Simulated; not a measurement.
Gas-phase electronic energies from the program, PBE0-D4/def2-TZVP geometries. CBS: MP2 limit from def2 TZ/QZ plus the TZ coupled-cluster correction, frozen cores. DFT in def2-TZVPP. B3LYP here is the variant with VWN-RPA as its local correlation; programs differ in this. Each species was taken in one conformer, which may not be the lowest. Close contacts that the SMILES don't draw, and that count in the energies: O···B 1.76 Å in `BC(C)CO`.

`BC(C)CO` → `BOC(C)C`  (isomerisation)

`BC(C)CO`:

Cartesian coordinates in Å:
```
B 0.066 -0.121 1.366
C -0.257 -0.442 -0.191
C -1.508 0.139 -0.818
C 1.038 0.253 -0.555
O 1.668 0.303 0.780
H -0.359 0.917 1.802
H 0.226 -1.013 2.161
H -0.186 -1.511 -0.418
H -1.532 0.018 -1.907
H -1.595 1.206 -0.593
H -2.401 -0.349 -0.419
H 0.897 1.297 -0.840
H 1.715 -0.227 -1.265
H 2.229 -0.471 0.897
```

`BOC(C)C`:

Z-matrix (Å, degrees):
```
C
O 1 1.430
C 1 1.512 2 108.3
C 1 1.512 2 108.3 3 -122.5
H 1 1.097 2 108.1 3 118.7
B 2 1.338 1 122.4 3 -119.4
H 3 1.092 1 110.4 2 -179.9
H 3 1.092 1 110.8 2 60.0
H 3 1.093 1 110.3 2 -60.0
H 4 1.092 1 110.8 2 -60.1
H 4 1.092 1 110.4 2 179.8
H 4 1.092 1 110.3 2 59.9
H 6 1.204 2 120.3 1 -0.0
H 6 1.197 2 117.1 1 180.0
```

```tsv
level	ΔE (kcal/mol)	difference from CCSD(T)/CBS
PBE-D4	-37.1	2.8
r2SCAN-D4	-39.5	0.4
PBE0-D4	-37.5	2.4
B3LYP-D4	-42.0	-2.1
ωB97X-V	-39.0	0.9
ωB97M-V	-38.8	1.1
B2PLYP	-41.7	-1.8
PBE	-37.4	2.5
r2SCAN	-39.5	0.4
PBE0	-37.7	2.2
B3LYP	-42.5	-2.6
HF/def2-TZVPP	-47.4	-7.5
MP2/def2-TZVPP	-39.0	0.9
SCS-MP2/def2-TZVPP	-40.2	-0.3
CCSD/def2-TZVPP	-40.2	-0.3
CCSD(T)/def2-TZVPP	-39.4	0.5
HF/def2-QZVPP	-47.8	-7.9
MP2/def2-QZVPP	-39.4	0.5
SCS-MP2/def2-QZVPP	-40.7	-0.8
HF/CBS(def2)	-47.8	-7.9
MP2/CBS(def2)	-39.5	0.4
CCSD/CBS(def2)	-40.7	-0.8
CCSD(T)/CBS	-39.9	0
```

Largest T1 diagnostic among the species: 0.012.

In def2-TZVPP, CCSD(T) changes the Hartree–Fock value by +8.0 kcal/mol (the triples alone add +0.8 kcal/mol) and MP2 changes it by +8.4 kcal/mol.

CCSD(T)/CBS has its own doubt, a few kJ/mol and more with outer-core shells, so smaller differences from it don't rank the levels.

Wall-clock times of runs on species here (14 atoms): PBE-D4/def2-TZVPP single point (2 runs), 2.3 to 3.1 s each; B3LYP-D4/def2-TZVPP single point (2 runs), 4.1 to 5.5 s each; wB97X-V/def2-TZVPP single point (2 runs), 7 to 8.5 s each; wB97M-V/def2-TZVPP single point (2 runs), 11 to 13 s each; MP2/def2-QZVPP single point (2 runs), 31 to 34 s each; CCSD(T)/def2-TZVPP single point (2 runs), 3.6 to 4.2 min each. They ran on 4 threads of Arm Neoverse V2 (where recorded). Some hosts were shared, so the times are rough. The program was a development build.
